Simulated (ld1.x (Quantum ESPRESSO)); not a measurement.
**Scattering properties, ultrasoft potential for Sn (Z = 50)**

- Element: tin
- Generator: ld1.x (Quantum ESPRESSO) 7.5
- Type: ultrasoft
- Functional: LDA (PZ)
- Relativity: scalar-relativistic
- Frozen core: [Kr] 4d10
- Valence charge: 4
- Reference configuration: 5s2 5p1 (charge +1)
- Partial waves: 5s (bound): rcut 1.90, rcutus 2.20 bohr; 5s channel at 0.9 Ry: rcut 1.90, rcutus 2.20 bohr; 5p (bound): rcut 2.25, rcutus 2.75 bohr; 5p channel at 2.1 Ry: rcut 2.25, rcutus 2.75 bohr
- Local potential: all-electron potential smoothed inside 2.55 bohr (lloc = -1)
- Core correction: none
- Augmentation charge: built from norm-conserving waves at rcut, not smoothed further

The phase is arctan(r·u′/u) with u = r·R(r), unwrapped; energies in Ry, scanned from -3 to 5 Ry. A pole is an energy at which the radial function vanishes at the test radius. The pseudo phase is shifted by a multiple of π to meet the all-electron one at the reference energy, and phase errors are pseudo minus all-electron; the curves can meet again beyond the range given. Levels narrower than the energy grid can be missing from the lists of poles.

Problem. For each channel, where are the poles, and over which energies does the pseudopotential scatter like the atom?

Solution.

| channel | radius (bohr) | reference energy (Ry) | poles, all-electron | poles, pseudo | unbroken range about the reference energy with phases within 0.05 rad | phase error 1 Ry above the reference energy (rad) |
| --- | --- | --- | --- | --- | --- | --- |
| s | 2.99 | -1.33 | -0.66 | -0.66 | the whole range | -0.000 |
| p | 2.99 | -0.77 | 0.37 | 0.55, 1.59 | below 1.5 | +0.024 |

A Bessel basis up to 400 Ry misses an occupied level by 0.14 Ry, so cutoffs and ghosts were not judged.

Phases in the p channel:

```json
{"E (Ry)": "-3.00", "all-electron": "1.323", "pseudo": "1.331"}
{"E (Ry)": "-2.76", "all-electron": "1.304", "pseudo": "1.313"}
{"E (Ry)": "-2.52", "all-electron": "1.280", "pseudo": "1.290"}
{"E (Ry)": "-2.28", "all-electron": "1.249", "pseudo": "1.260"}
{"E (Ry)": "-2.04", "all-electron": "1.206", "pseudo": "1.219"}
{"E (Ry)": "-1.80", "all-electron": "1.144", "pseudo": "1.158"}
{"E (Ry)": "-1.56", "all-electron": "1.041", "pseudo": "1.058"}
{"E (Ry)": "-1.32", "all-electron": "0.847", "pseudo": "0.866"}
{"E (Ry)": "-1.08", "all-electron": "0.401", "pseudo": "0.417"}
{"E (Ry)": "-0.84", "all-electron": "-0.453", "pseudo": "-0.452"}
{"E (Ry)": "-0.60", "all-electron": "-1.051", "pseudo": "-1.047"}
{"E (Ry)": "-0.36", "all-electron": "-1.306", "pseudo": "-1.296"}
{"E (Ry)": "-0.12", "all-electron": "-1.435", "pseudo": "-1.419"}
{"E (Ry)": "0.12", "all-electron": "-1.513", "pseudo": "-1.492"}
{"E (Ry)": "0.36", "all-electron": "-1.568", "pseudo": "-1.541"}
{"E (Ry)": "0.60", "all-electron": "-1.611", "pseudo": "-1.579"}
{"E (Ry)": "0.84", "all-electron": "-1.648", "pseudo": "-1.609"}
{"E (Ry)": "1.08", "all-electron": "-1.683", "pseudo": "-1.637"}
{"E (Ry)": "1.32", "all-electron": "-1.719", "pseudo": "-1.672"}
{"E (Ry)": "1.56", "all-electron": "-1.758", "pseudo": "-4.572"}
{"E (Ry)": "1.80", "all-electron": "-1.804", "pseudo": "-4.804"}
{"E (Ry)": "2.04", "all-electron": "-1.863", "pseudo": "-4.833"}
{"E (Ry)": "2.28", "all-electron": "-1.947", "pseudo": "-4.856"}
{"E (Ry)": "2.52", "all-electron": "-2.079", "pseudo": "-4.878"}
{"E (Ry)": "2.76", "all-electron": "-2.318", "pseudo": "-4.902"}
{"E (Ry)": "3.00", "all-electron": "-2.791", "pseudo": "-4.928"}
{"E (Ry)": "3.24", "all-electron": "-3.494", "pseudo": "-4.959"}
{"E (Ry)": "3.48", "all-electron": "-3.992", "pseudo": "-4.996"}
{"E (Ry)": "3.72", "all-electron": "-4.243", "pseudo": "-5.043"}
{"E (Ry)": "3.96", "all-electron": "-4.379", "pseudo": "-5.105"}
{"E (Ry)": "4.20", "all-electron": "-4.462", "pseudo": "-5.191"}
{"E (Ry)": "4.44", "all-electron": "-4.519", "pseudo": "-5.318"}
{"E (Ry)": "4.68", "all-electron": "-4.560", "pseudo": "-5.521"}
{"E (Ry)": "4.92", "all-electron": "-4.592", "pseudo": "-5.855"}
```

The calculation behind this took 2.6 s on one thread (processor not recorded).
